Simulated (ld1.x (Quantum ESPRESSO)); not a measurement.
## How hard is this Th (Z = 90) TM potential?

| Item | Value |
| --- | --- |
| Element | thorium (Th) |
| Generator | ld1.x (Quantum ESPRESSO) 7.5 |
| Type | norm-conserving Troullier–Martins (Kleinman–Bylander form) |
| Functional | PBE |
| Relativity | scalar-relativistic |
| Frozen core | [Xe] 4f14 5d10 |
| Valence charge | 12 |
| Reference configuration | 5f0 6s2 6p6 6d2 7s1 7p1 |
| Partial waves | 6s (bound): rc 2.40 bohr; 6p (bound): rc 2.45 bohr; 6d (bound): rc 3.00 bohr; 5f (bound, empty): rc 1.75 bohr |
| Local potential | all-electron potential smoothed inside 2.55 bohr (lloc = -1) |
| Core correction | none |

Occupied shells without a wave of their own: 7p, 7s. They enter only through the test configuration that unscreens the potential.

The pseudo-atom Hamiltonian at the reference potential is diagonalised in spherical Bessel functions j_l(qr) that vanish at 20 bohr, with q² up to the cutoff. All-electron valence levels (Ry): 6s -3.4703, 7s -0.3828, 6p -1.8107, 7p -0.1366, 6d -0.3021, 5f -0.3748.

Question: How do the lowest levels (Ry) of each channel move with the cutoff, and are there ghosts?

Answer:

```
cutoff (Ry)     s #1     s #2     p #1     p #2     d #1     f #1    f #2  Σ f·Δε (mRy)
          8  -3.4009  -0.3729  -1.7895  -0.1363  -0.3000   0.0701  0.1675         280.4
         10  -3.4327  -0.3761  -1.7900  -0.1366  -0.3018   0.0700  0.1664         206.8
         12  -3.4544  -0.3789  -1.7946  -0.1367  -0.3019   0.0699  0.1654         133.2
         15  -3.4637  -0.3801  -1.8045  -0.1372  -0.3020   0.0697  0.1636          52.8
         18  -3.4656  -0.3803  -1.8084  -0.1375  -0.3021   0.0696  0.1619          24.9
         21  -3.4660  -0.3805  -1.8098  -0.1376  -0.3021   0.0694  0.1595          15.7
         30  -3.4695  -0.3817  -1.8102  -0.1376  -0.3021   0.0662  0.1253           4.9
         35  -3.4701  -0.3820  -1.8106  -0.1377  -0.3021   0.0230  0.0779           1.2
         40  -3.4702  -0.3820  -1.8107  -0.1377  -0.3021  -0.0593  0.0736           0.5
         45  -3.4702  -0.3820  -1.8107  -0.1377  -0.3021  -0.1836  0.0723           0.4
         50  -3.4703  -0.3820  -1.8107  -0.1377  -0.3021  -0.2497  0.0720           0.2
        400  -3.4703  -0.3820  -1.8107  -0.1377  -0.3021  -0.3748  0.0716           0.0
```

Result: no extra level below or beside the all-electron valence levels (s, p, d, f tested); 10 mRy is reached at 30 Ry and 1 mRy at 40 Ry.

The cutoffs count occupied waves only; the empty 5f level needs 80 Ry at the loose tolerance.

The run behind this took 2 s on one thread (processor not recorded).
